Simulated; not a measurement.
The multiplicity was assumed; other spin states weren't computed.

B3LYP has the VWN-RPA correlation part, as in Gaussian. 

H13NNiO5 (charge +2) (charge 2, multiplicity 3)

All values below come from B3LYP-D3(BJ)/def2-TZVP // PBE-D3(BJ)/def2-SVP.

```json
{
  "highest_occupied_spin_orbital": "-16.38 eV",
  "charge on the central atom (Mulliken)": "0.82 e",
  "total_energy": "-1946.8684 Ha",
  "cost": "roughly 60 core-seconds"
}
```

Bond lengths (Å): Ni1–N2 2.066, Ni1–O6 2.113, Ni1–O9 2.089, Ni1–O12 2.094, Ni1–O15 2.094, Ni1–O18 2.097, N2–H3 1.034, N2–H4 1.033, N2–H5 1.033, O6–H7 0.979, O6–H8 0.978, O9–H10 0.978, O9–H11 0.978, O12–H13 0.979, O12–H14 0.980, O15–H16 0.979, O15–H17 0.980, O18–H19 0.978, O18–H20 0.978. Bond angles (°): N2–Ni1–O6 177.0, N2–Ni1–O9 89.9, N2–Ni1–O12 97.0, N2–Ni1–O15 94.1, N2–Ni1–O18 94.9, O6–Ni1–O9 91.2, O6–Ni1–O12 81.9, O6–Ni1–O15 83.0, O6–Ni1–O18 88.0, O9–Ni1–O12 173.2, O9–Ni1–O15 95.4, O9–Ni1–O18 84.9, O12–Ni1–O15 84.0, O12–Ni1–O18 94.7, O15–Ni1–O18 170.9, Ni1–N2–H3 109.7, Ni1–N2–H4 114.3, Ni1–N2–H5 116.0, H3–N2–H4 105.8, H3–N2–H5 105.6, H4–N2–H5 104.5, Ni1–O6–H7 119.8, Ni1–O6–H8 130.4, H7–O6–H8 107.0, Ni1–O9–H10 129.9, Ni1–O9–H11 119.5, H10–O9–H11 106.7, Ni1–O12–H13 127.3, Ni1–O12–H14 116.2, H13–O12–H14 106.0, Ni1–O15–H16 130.5, Ni1–O15–H17 114.2, H16–O15–H17 106.0, Ni1–O18–H19 120.0, Ni1–O18–H20 130.0, H19–O18–H20 105.6.
Charge +2, spin multiplicity 3.
